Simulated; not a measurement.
Consider the ligand exchange at a Ge–Se bond: `C[Se][GeH2][F]` + `BO` → `B[O][GeH2][F]` + `C[SeH]`.

Isolated molecules relaxed with PBE0-D4/def2-TZVP; ΔE leaves out vibrations. CCSD(T)/CBS is the MP2 limit (def2-TZVPP, def2-QZVPP) plus CCSD(T) − MP2 in def2-TZVPP, frozen cores. This one scheme is used for every species. Functionals use def2-TZVPP. B3LYP here is the variant with VWN-RPA as its local correlation; programs differ in this. For Ge, Se outer-core shells are correlated without core-valence functions, which leaves a few kJ/mol of doubt a bond. Scalar relativity is left out up to krypton. Each species was taken in one conformer, which may not be the lowest.

**Question.** Is it downhill or uphill in electronic energy at CCSD(T)/CBS, and by how much? (An estimate is asked.)

**Answer.** The program gave: Uphill: ΔE = +0.30 eV.

**Question.** What do these levels give: B3LYP-D4, CAM-B3LYP-D4, r2SCAN, BHLYP, MP2/def2-SVP, CCSD(T)/def2-SVP? (An estimate is asked.)

**Answer.** The program gave: B3LYP-D4 0.32, CAM-B3LYP-D4 0.24, r2SCAN 0.32, BHLYP 0.23, MP2/def2-SVP 0.23, CCSD(T)/def2-SVP 0.21 eV.

Largest T1 diagnostic among the species: 0.014.

At CCSD(T), def2-SVP lies −0.09 eV from the extrapolated value and def2-TZVPP −0.07 eV. Leaving LDA and LC-ωPBE aside and taking each functional with its dispersion term where it has one, the values, not all of them listed here, spread over 0.18 eV, from B97M-V to PBE-D4. The D4 term adds +0.04 eV with B3LYP and +0.02 eV with PBE0; it sums over pairs of atoms, weighted by their polarisabilities, and B3LYP, whose exchange is more repulsive, gets the larger term.

Wall-clock times of runs on species here (5 to 9 atoms): PBE-D4/def2-TZVPP single point (4 runs), 0.75 to 3.1 s each on 2 to 4 threads; LC-wPBE/def2-TZVPP single point, 3.1 s on 2 threads; PBE0-D4/def2-TZVP relaxation (4 runs), 3.9 to 57 s each on 2 to 4 threads; PBE0-D4/def2-TZVP vibrational analysis (4 runs), 13 s to 2 min each on 2 to 4 threads. They ran on Arm Neoverse V1 or Intel Xeon Platinum 8581C (where recorded). Some hosts were shared with other jobs. The program was a development build.
